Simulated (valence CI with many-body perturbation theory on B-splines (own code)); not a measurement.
**Forbidden lines of Rg29+**

Level of theory: valence CI with perturbative core correlation (CI+MBPT): four valence electrons over a frozen Dirac-Fock core [Xe] 4f14 5d10, a basis of 7 s, 7 p, 7 d, 7 f, 4 g, 2 h functions for each j, with the one-electron correlation potential Σ1 (screened to all orders), the two-electron term Σ2, the three-electron term Σ3, Breit, model QED; selected single and double excitations, second order for the rest, scaled by the run's own slope (own B-spline code, finite nucleus).

No measured spectrum was set against this ion. As an estimate, large intervals hold to a few tenths of a per cent, small ones and those within an open d or f shell to about a per cent. The start configuration was taken from a lighter ion of the sequence.

Lines 1 to 50 of 120 in falling wavelength, among levels below 318830 cm⁻¹, chosen from the decays that carry over 1 % of a level's rate. Wavelengths and rates use the calculated energies. Electric multipoles are in the length gauge, E1 and E2 with the static RPA response of the core. Weak lines are less certain than strong ones. Lines between different terms over intervals too small for the method are left out, as are lines whose strength nearly cancels. Where a level lies close to another of its J and parity, the split of strength between their lines is uncertain.

Levels are named by their leading jj configuration (3d3/2^4 stands for four electrons in 3d with j = 3/2), which in mixed levels can hold well under half, so a name can repeat and another be missing. Letters in brackets count levels of one name in rising energy.

```tsv
λ vac (Å)	Upper	Lower	Type	A (s⁻¹)	Branch %
32080	(5f5/2^3 5f7/2) J=8	(5f5/2^3 5f7/2) J=7	M1	2.74e-01	100.0
20980	(5f5/2^3 5f7/2) J=7	(5f5/2^3 5f7/2) J=6 [a]	M1	1.85e+00	100.0
10160	(5f5/2^3 5f7/2) J=3 [a]	(5f5/2^3 5f7/2) J=4 [a]	M1	1.91e+01	1.1
8117	(5f5/2^3 6s) J=5	(5f5/2^3 6s) J=4	M1	5.36e+01	12.8
6520	(5f5/2^3 5f7/2) J=2 [b]	(5f5/2^3 5f7/2) J=1 [a]	M1	1.11e+01	1.3
5948	(5f5/2^3 5f7/2) J=2 [c]	(5f5/2^3 5f7/2) J=1 [b]	M1	8.63e+01	1.5
5413	(5f5/2^3 5f7/2) J=6 [a]	(5f5/2^3 5f7/2) J=5 [a]	M1	1.67e+02	98.8
4963	(5f5/2^4) J=2	(5f5/2^4) J=4	E2	8.78e-03	100.0
4793	(5f5/2^3 5f7/2) J=5 [b]	(5f5/2^3 5f7/2) J=6 [a]	M1	2.32e+01	1.3
4708	(5f5/2^2 5f7/2^2) J=8 [b]	(5f5/2^2 5f7/2^2) J=7 [a]	M1	8.32e+01	4.3
4305	(5f5/2^2 5f7/2 6s) J=7 [a]	(5f5/2^2 5f7/2 6s) J=6 [a]	M1	3.86e+02	14.7
4140	(5f5/2^3 5f7/2) J=4 [b]	(5f5/2^3 5f7/2) J=3 [b]	M1	1.74e+02	25.7
4140	(5f5/2^3 5f7/2) J=5 [c]	(5f5/2^3 5f7/2) J=4 [b]	M1	1.58e+02	3.6
3962	(5f5/2^3 5f7/2) J=4 [c]	(5f5/2^3 5f7/2) J=5 [b]	M1	6.03e+01	2.2
3766	(5f5/2^3 5f7/2) J=5 [b]	(5f5/2^3 5f7/2) J=4 [a]	M1	1.48e+02	8.6
3687	(5f5/2^3 5f7/2) J=4 [b]	(5f5/2^3 5f7/2) J=3 [a]	M1	4.35e+01	6.4
3658	(5f5/2^2 5f7/2 6s) J=6 [b]	(5f5/2^2 5f7/2 6s) J=5 [a]	M1	9.36e+01	1.7
3235	(5f5/2^3 5f7/2) J=6 [b]	(5f5/2^3 5f7/2) J=5 [b]	M1	4.56e+01	1.3
2837	(5f5/2^2 5f7/2 6s) J=2 [a]	(5f5/2^3 6s) J=2 [b]	M1	2.20e+02	1.9
2705	(5f5/2^3 5f7/2) J=4 [b]	(5f5/2^3 5f7/2) J=4 [a]	M1	4.67e+01	6.9
2652	(5f5/2^2 5f7/2^2) J=0 [a]	(5f5/2^3 5f7/2) J=1 [b]	M1	2.38e+02	3.1
2565	(5f5/2^3 5f7/2) J=4 [c]	(5f5/2^3 5f7/2) J=3 [b]	M1	7.70e+02	28.0
2542	(5f5/2^3 5f7/2) J=5 [b]	(5f5/2^3 5f7/2) J=5 [a]	M1	1.05e+02	6.1
2381	(5f5/2^4) J=0	(5f5/2^4) J=2	E2	1.59e+00	100.0
2339	(5f5/2^2 5f7/2^2) J=5 [a]	(5f5/2^3 5f7/2) J=5 [b]	M1	9.51e+02	9.7
2297	(5f5/2^3 5f7/2) J=2 [c]	(5f5/2^3 5f7/2) J=2 [b]	M1	4.58e+02	7.8
2289	(5f5/2^2 5f7/2^2) J=4 [b]	(5f5/2^3 5f7/2) J=4 [b]	M1	3.02e+02	3.4
2257	(5f5/2^3 5f7/2) J=3 [c]	(5f5/2^3 5f7/2) J=2 [b]	M1	6.76e+01	2.0
2253	(5f5/2^2 5f7/2^2) J=6 [a]	(5f5/2^3 5f7/2) J=6 [a]	M1	6.90e+02	7.4
2232	(5f5/2^2 5f7/2 6s) J=4 [c]	(5f5/2^3 6s) J=3	M1	2.65e+03	3.4
2192	(5f5/2^3 5f7/2) J=1 [a]	(5f5/2^4) J=2	M1	2.04e+03	100.0
2189	(5f5/2^3 5f7/2) J=1 [b]	(5f5/2^4) J=0	M1	2.62e+03	70.3
2173	(5f5/2^2 5f7/2 6s) J=2 [a]	(5f5/2^3 6s) J=2 [a]	M1	5.76e+02	4.9
2131	(5f5/2^2 5f7/2 6s) J=3 [a]	(5f5/2^3 6s) J=2 [a]	M1	1.28e+03	2.4
2127	(5f5/2^3 5f7/2) J=6 [b]	(5f5/2^3 5f7/2) J=7	M1	6.20e+01	1.8
2033	(5f5/2^3 5f7/2) J=2 [c]	(5f5/2^3 5f7/2) J=3 [b]	M1	6.75e+01	1.1
2027	(5f5/2^2 5f7/2^2) J=7 [a]	(5f5/2^3 5f7/2) J=7	M1	1.78e+03	35.3
2010	(5f5/2^3 5f7/2) J=4 [b]	(5f5/2^3 5f7/2) J=5 [a]	M1	3.49e+01	5.2
2006	(5f5/2^3 5f7/2) J=5 [a]	(5f5/2^4) J=4	M1	4.82e+03	100.0
2001	(5f5/2^3 5f7/2) J=3 [c]	(5f5/2^3 5f7/2) J=3 [b]	M1	2.69e+02	8.0
2000	(5f5/2^2 5f7/2 6s) J=6 [a]	(5f5/2^3 6s) J=5	M1	4.81e+03	99.2
1976	(5f5/2^2 6s^2) J=4	(5f5/2^3 5f7/2) J=3 [a]	M1	4.41e+02	1.6
1954	(5f5/2^2 5f7/2 6s) J=2 [a]	(5f5/2^3 6s) J=1	M1	1.56e+03	13.4
1949	(5f5/2^3 5f7/2) J=2 [c]	(5f5/2^3 5f7/2) J=2 [a]	M1	2.26e+02	3.8
1934	(5f5/2^2 5f7/2^2) J=8 [a]	(5f5/2^3 5f7/2) J=8	M1	2.86e+03	67.1
1931	(5f5/2^3 5f7/2) J=6 [b]	(5f5/2^3 5f7/2) J=6 [a]	M1	1.64e+02	4.6
1931	(5f5/2^3 5f7/2) J=4 [c]	(5f5/2^3 5f7/2) J=4 [a]	M1	2.45e+02	8.9
1920	(5f5/2^3 5f7/2) J=3 [c]	(5f5/2^3 5f7/2) J=2 [a]	M1	5.04e+02	14.9
1917	(5f5/2^3 5f7/2) J=2 [c]	(5f5/2^3 5f7/2) J=3 [a]	M1	1.80e+02	3.1
1911	(5f5/2^3 5f7/2) J=3 [a]	(5f5/2^4) J=2	M1	3.90e+02	22.9
```

Timing: the run behind this took 3.7 min (wall time) on one thread of Intel Xeon at 2.3 GHz. The host was shared, so the time is rough.
